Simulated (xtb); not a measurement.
xtb input (GFN1-xTB):

```bash
xtb mol.xyz --gfn 1 --sp --chrg 0 --uhf 0
```
mol.xyz:
```
5

Br     0.45647256     0.12021248     0.60563609
H     -0.45395635    -0.03537001    -0.50943068
O     -1.56158892    -0.33487649    -1.98762557
H     -1.95477863    -1.21478797    -1.96895628
H     -1.07509338    -0.27826687    -2.81787152
```

Output:

```
           -------------------------------------------------
          |                Calculation Setup                |
           -------------------------------------------------

molecular fragmentation (1/2 indicates fragments):
11222
# atoms in fragment 1/2:     2     3
 fragment masses (1/2) :       80.91       18.02
CMA distance (Bohr)    :   6.309
constraining FC (au)   :  0.0500

           -------------------------------------------------
          |                 G F N 1 - x T B                 |
           -------------------------------------------------

        Reference                      10.1021/acs.jctc.7b00118
      * Hamiltonian:
        H0-scaling (s, p, d)           1.850000    2.250000    2.000000
        zeta-weighting                 0.000000
      * Dispersion:
        s8                             2.400000
        a1                             0.630000
        a2                             5.000000
        s9                             0.000000
      * Repulsion:
        kExp                           1.500000
        rExp                           1.000000
      * Coulomb:
        alpha                          2.000000
        third order                    atomic
        anisotropic                    false
      * Halogen bond correction:
        rad-scale                      1.300000
        damping                        0.440000

          ...................................................
          :                      SETUP                      :
          :.................................................:
          :  # basis functions                  20          :
          :  # atomic orbitals                  19          :
          :  # shells                           11          :
          :  # electrons                        16          :
          :  # halogen bonds                     1          :
          :  max. iterations                   250          :
          :  Hamiltonian                  GFN1-xTB          :
          :  restarted?                      false          :
          :  GBSA solvation                  false          :
          :  PC potential                    false          :
          :  electronic temp.          300.0000000     K    :
          :  accuracy                    1.0000000          :
          :  -> integral cutoff          0.2500000E+02      :
          :  -> integral neglect         0.1000000E-07      :
          :  -> SCF convergence          0.1000000E-05 Eh   :
          :  -> wf. convergence          0.2000000E-04 e    :
          :  Broyden damping             0.4000000          :
          :  net charge                          0          :
          :  unpaired electrons                  0          :
          ...................................................

 iter      E             dE          RMSdq      gap      omega  full diag
   1    -10.2338501 -0.102339E+02  0.349E+00    6.40       0.0  T
   2    -10.2342934 -0.443395E-03  0.207E+00    6.11       1.0  T
   3    -10.2343597 -0.662920E-04  0.695E-02    5.71       1.0  T
   4    -10.2343648 -0.509239E-05  0.209E-02    5.73       2.1  T
   5    -10.2343654 -0.532166E-06  0.373E-03    5.74      12.0  T
   6    -10.2343654 -0.218988E-07  0.241E-04    5.75     185.3  T
   7    -10.2343654 -0.100123E-09  0.904E-06    5.75    4948.8  T
   8    -10.2343654 -0.355271E-13  0.565E-07    5.75   79122.4  T

   *** convergence criteria satisfied after 8 iterations ***

         #    Occupation            Energy/Eh            Energy/eV
      -------------------------------------------------------------
         1        2.0000           -0.7811599             -21.2564
         2        2.0000           -0.6638776             -18.0650
         3        2.0000           -0.6340692             -17.2539
         4        2.0000           -0.5767516             -15.6942
         5        2.0000           -0.5347246             -14.5506
         6        2.0000           -0.4701651             -12.7938
         7        2.0000           -0.3966348             -10.7930
         8        2.0000           -0.3966285             -10.7928 (HOMO)
         9                         -0.1852811              -5.0418 (LUMO)
        10                         -0.1396521              -3.8001
        11                         -0.0703370              -1.9140
        12                         -0.0470987              -1.2816
        13                         -0.0470969              -1.2816
       ...                                ...                  ...
        19                          0.5922179              16.1151
      -------------------------------------------------------------
                  HL-Gap            0.2113474 Eh            5.7511 eV
             Fermi-level           -0.2909548 Eh           -7.9173 eV

 SCC (total)                   0 d,  0 h,  0 min,  0.006 sec
 SCC setup                      ...        0 min,  0.000 sec (  5.787%)
 Dispersion                     ...        0 min,  0.000 sec (  1.991%)
 classical contributions        ...        0 min,  0.000 sec (  1.183%)
 integral evaluation            ...        0 min,  0.001 sec ( 18.535%)
 iterations                     ...        0 min,  0.002 sec ( 43.593%)
 molecular gradient             ...        0 min,  0.001 sec ( 22.799%)
 printout                       ...        0 min,  0.000 sec (  5.615%)

         :::::::::::::::::::::::::::::::::::::::::::::::::::::
         ::                     SUMMARY                     ::
         :::::::::::::::::::::::::::::::::::::::::::::::::::::
         :: total energy             -10.188844856388 Eh    ::
         :: gradient norm              0.027343876035 Eh/a0 ::
         :: HOMO-LUMO gap              5.751055348136 eV    ::
         ::.................................................::
         :: SCC energy               -10.234365388481 Eh    ::
         :: -> electrostatic           0.051852321276 Eh    ::
         :: repulsion energy           0.046284207522 Eh    ::
         :: dispersion energy         -0.000763675429 Eh    ::
         :: halogen bond corr.        -0.000000000000 Eh    ::
         :: add. restraining           0.000000000000 Eh    ::
         :: total charge               0.000000000000 e     ::
         :::::::::::::::::::::::::::::::::::::::::::::::::::::

           -------------------------------------------------
          |                Property Printout                |
           -------------------------------------------------

    * Orbital Energies and Occupations

         #    Occupation            Energy/Eh            Energy/eV
      -------------------------------------------------------------
         1        2.0000           -0.7811599             -21.2564
         2        2.0000           -0.6638776             -18.0650
         3        2.0000           -0.6340692             -17.2539
         4        2.0000           -0.5767516             -15.6942
         5        2.0000           -0.5347246             -14.5506
         6        2.0000           -0.4701651             -12.7938
         7        2.0000           -0.3966348             -10.7930
         8        2.0000           -0.3966285             -10.7928 (HOMO)
         9                         -0.1852811              -5.0418 (LUMO)
        10                         -0.1396521              -3.8001
        11                         -0.0703370              -1.9140
        12                         -0.0470987              -1.2816
        13                         -0.0470969              -1.2816
        14                         -0.0470272              -1.2797
        15                         -0.0449756              -1.2238
        16                         -0.0403357              -1.0976
Note: The following floating-point exceptions are signalling: IEEE_DENORMAL
normal termination of xtb
        17                          0.3110629               8.4645
        18                          0.4253354              11.5740
        19                          0.5922179              16.1151
      -------------------------------------------------------------
                  HL-Gap            0.2113474 Eh            5.7511 eV
             Fermi-level           -0.2909548 Eh           -7.9173 eV

  Mulliken/CM5 charges         n(s)   n(p)   n(d)
     1Br   -0.17482 -0.21486   1.927  5.255 -0.007
     2H     0.13795  0.19643   0.862  0.000  0.000
     3O    -0.65218 -1.00184   1.698  4.954  0.000
     4H     0.34453  0.51013   0.655  0.000  0.000
     5H     0.34453  0.51013   0.655  0.000  0.000

Wiberg/Mayer (AO) data.
largest (>0.10) Wiberg bond orders for each atom

 ---------------------------------------------------------------------------
     #   Z sym  total        # sym  WBO       # sym  WBO       # sym  WBO
 ---------------------------------------------------------------------------
     1  35 Br   0.982 --     2 H    0.947
     2   1 H    1.000 --     1 Br   0.947
     3   8 O    1.850 --     4 H    0.884     5 H    0.884
     4   1 H    0.889 --     3 O    0.884
     5   1 H    0.889 --     3 O    0.884
 ---------------------------------------------------------------------------

Topologies differ in total number of bonds
Writing topology from bond orders to xtbtopo.mol

 dipole moment from electron density (au)
     X       Y       Z
  -0.4085  -0.8908  -1.4060  total (Debye):    4.356

           -------------------------------------------------
          | TOTAL ENERGY              -10.188844856388 Eh   |
          | GRADIENT NORM               0.027343876035 Eh/α |
          | HOMO-LUMO GAP               5.751055348136 eV   |
           -------------------------------------------------

------------------------------------------------------------------------
------------------------------------------------------------------------
 total:
 SCF:
```
